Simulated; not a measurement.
Input (CCSD(T)/6-31G*):

Input:
```yaml
crystal:
  periodic: [false, false, false]
  atoms:
    - {symbol: N, position_ang: [-1.07507719, 0.23822819, 0.43303185]}
    - {symbol: C, position_ang: [0.23242619, 0.27986572, -0.02358309]}
    - {symbol: O, position_ang: [0.90154781, -0.66954360, -0.33390847]}
    - {symbol: H, position_ang: [-1.71882519, 0.69123646, -0.22418744]}
    - {symbol: H, position_ang: [0.63742601, 1.31832075, 0.00573087]}
basis:
  gaussian:
    orbitals: 6-31G*
magnetization: {spin_polarized: true, initial_magnetization: 1}
correlation: {method: ccsd_t, electrons: outside_noble_gas}
```

Output:

```
Functional definition: HF
integrals: 0.03 GiB planned
473 factors; integrals over basis functions are off by at most 1.0e-3 eV
mean field: 0.09 GiB planned
mean field evaluation 1: about -4575.5426 eV, gradient 2.7e1 eV
mean field evaluation 2: about -4575.5460 eV, gradient 2.7e1 eV
mean field evaluation 4: about -4579.0479 eV, gradient 3.5e0 eV
mean field evaluation 8: about -4579.2746 eV, gradient 3.0e-1 eV
mean field evaluation 16: about -4579.2839 eV, gradient 1.8e-6 eV
mean field evaluation 32: about -4579.1982 eV, gradient 1.0e0 eV
mean field evaluation 64: about -4576.6254 eV, gradient 2.7e0 eV
mean field evaluation 96: about -4577.3759 eV, gradient 1.5e-4 eV
mean field -4579.28390195 eV, -168.2855794466 hartree, gradient 1.8e-6 eV, S^2 0.762085; 4 other end points of the search recorded, 0 dependent functions left out
determinant -4579.28390195 eV, -168.2855794466 hartree, with singles and doubles -4591.52971750 eV, -168.7356048675 hartree
determinant -4577.37590914 eV, -168.2154620042 hartree, with singles and doubles -4589.74696793 eV, -168.6700900291 hartree
3 core orbitals not correlated
reference -4579.28390195 eV, -168.2855794466 hartree; 9, 8 occupied and 37, 38 virtual orbitals, 473 factors
second order -11.63996231 eV of doubles, -0.00000000 eV of singles
coupled cluster: 0.14 GiB planned
cycle   1  -12.24639926 eV  change   -5.8e-4 eV  update   1.2e-3
cycle   2  -12.24652134 eV  change   -1.2e-4 eV  update   8.7e-4
cycle   3  -12.24647487 eV  change    4.6e-5 eV  update   5.0e-4
cycle   4  -12.24670855 eV  change   -2.3e-4 eV  update   2.1e-4
cycle   5  -12.24702531 eV  change   -3.2e-4 eV  update   1.5e-4
cycle   6  -12.24703545 eV  change   -1.0e-5 eV  update   1.1e-4
cycle   7  -12.24694229 eV  change    9.3e-5 eV  update   6.6e-5
cycle   8  -12.24686742 eV  change    7.5e-5 eV  update   3.6e-5
cycle   9  -12.24689327 eV  change   -2.6e-5 eV  update   2.2e-5
cycle  10  -12.24692779 eV  change   -3.5e-5 eV  update   1.2e-5
cycle  11  -12.24692137 eV  change    6.4e-6 eV  update   6.9e-6
perturbative correction -0.37581175 eV, -0.0138108271 hartree
Total energy: -4591.90663507 eV, -168.7494563329 hartree
```

It need not be the lowest isomer of its formula.
